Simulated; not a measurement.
Cf2+, configuration [Rn] 5f8.5 7p1.5 (fractional occupations, a model configuration).

Calculated with a radial shooting solver on a logarithmic mesh with Libxc functionals: scalar-relativistic Kohn-Sham, SCAN, spin-unpolarised, spherical densities, finite nucleus; meta-GGA in the generalised Kohn-Sham scheme; Fermi nuclear charge, rms radius 5.84 fm (estimated from 0.836 A^(1/3) + 0.57 fm).

Energy parts (eV):
part                       energy
total                  -895701.80
kinetic                1082824.64
electron-nucleus      -2291933.43
Hartree                 327836.41
exchange-correlation    -14429.41

Orbitals (lengths in bohr, moments of r in powers of bohr; r(max) is where P^2 peaks; r(90%) holds 90 % of the orbital's charge):
orbital,occ.,eigenvalue (eV),r(90%),r(max)
1s,2,-135653.9,0.0231,0.007209
2s,2,-26060.34,0.0815,0.04367
2p,6,-21141.35,0.0809,0.03806
3s,2,-6748.983,0.197,0.1241
3p,6,-5398.876,0.210,0.1285
3d,10,-4335.237,0.198,0.1056
4s,2,-1810.508,0.412,0.2757
4p,6,-1369.322,0.452,0.2974
4d,10,-962.3709,0.479,0.3001
4f,14,-546.9934,0.485,0.2580
5s,2,-433.9139,0.830,0.5637
5p,6,-293.7407,0.944,0.6297
5d,10,-155.4372,1.12,0.7016
6s,2,-81.1320,1.82,1.181
6p,6,-47.7857,2.27,1.418
5f,8.5,-29.7432,1.75,0.8642
7p,1.5,-12.9356,5.63,3.677

The highest occupied level is 7p at -12.936 eV. The density falls to 0.001 e/bohr^3 at r = 4.97 bohr. The electron density at the nucleus is 1.149e+07 e/bohr^3 (large components only).

The calculation behind this took 0.33 s of wall time on one thread (processor not recorded).
